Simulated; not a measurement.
Compare A (`C=C(C)[SiH2]F`) with its isomer B (`C[Si@H]1C[C@H]1F`).

Isolated molecules relaxed with PBE0-D4/def2-TZVP; ΔE leaves out vibrations. CCSD(T)/CBS adds triple-zeta CCSD(T) − MP2 to the extrapolated MP2 energy (def2 sets, frozen cores). DFT in def2-TZVPP. B3LYP here is the variant with VWN-RPA as its local correlation; programs differ in this. Each species was taken in one conformer, which may not be the lowest.

A:

```xyz
12

C     0.1908    1.4031    0.7267
C    -0.0189    0.1841    0.2334
C    -0.6123   -0.9255    1.0491
Si    0.4355   -0.1721   -1.5313
F     1.0475    1.1498   -2.1978
H     0.6208    2.1987    0.1272
H    -0.0622    1.6508    1.7557
H    -1.5401   -1.2960    0.6010
H     0.0684   -1.7809    1.1115
H    -0.8358   -0.5957    2.0664
H     1.4615   -1.2432   -1.6176
H    -0.7552   -0.5731   -2.3243
```

B:

Z-matrix (Å, degrees):
```
C
Si 1 1.858
H 1 1.092 2 109.4
H 1 1.092 2 110.9 3 -119.3
H 1 1.092 2 111.3 3 120.0
C 2 1.857 1 118.3 3 -33.2
C 2 1.860 1 119.7 3 22.9
H 2 1.481 1 116.3 3 174.5
H 6 1.085 2 125.3 1 -146.5
H 6 1.088 2 114.2 1 0.2
F 7 1.378 2 121.8 1 2.8
H 7 1.088 2 120.9 1 150.8
```

(1) Which is lower in electronic energy at CCSD(T)/CBS, and by how much? (Estimate.)

(2) Give E(B) − E(A) in kcal/mol with HF/def2-TZVPP, PBE0-D4, r2SCAN-D4, PBE-D4, CCSD(T)/def2-TZVPP, B3LYP-D4, ωB97M-V. (Best estimate.)

Largest T1 diagnostic: 0.011.

Answers

(1) The calculation gave: A, by 56.9 kcal/mol.

(2) Computed: HF/def2-TZVPP 64.4, PBE0-D4 49.4, r2SCAN-D4 51.5, PBE-D4 47.9, CCSD(T)/def2-TZVPP 56.7, B3LYP-D4 56.0, ωB97M-V 52.8. None reverses the order clearly.

From PBE to PBE0 (25 % exact exchange), in def2-TZVPP and without D4, E(B) − E(A) moves by +1.5 kcal/mol. In def2-TZVPP, CCSD(T) changes the Hartree–Fock value by −7.7 kcal/mol (the triples alone add −0.7 kcal/mol) and MP2 changes it by −7.3 kcal/mol.

Wall-clock times of runs on species here (12 atoms): PBE-D4/def2-TZVPP single point (2 runs), 2.1 s each; PBE0-D4/def2-TZVPP single point (2 runs), 2.2 to 2.5 s each; B3LYP-D4/def2-TZVPP single point (2 runs), 3.7 to 4.2 s each; wB97M-V/def2-TZVPP single point (2 runs), 9 to 9.5 s each; PBE0-D4/def2-TZVP relaxation (2 runs), 22 to 28 s each; CCSD(T)/def2-TZVPP single point (2 runs), 2.1 to 2.5 min each. They ran on 4 threads of Arm Neoverse V2. The hosts were shared, so the times are rough. The program was a development build.
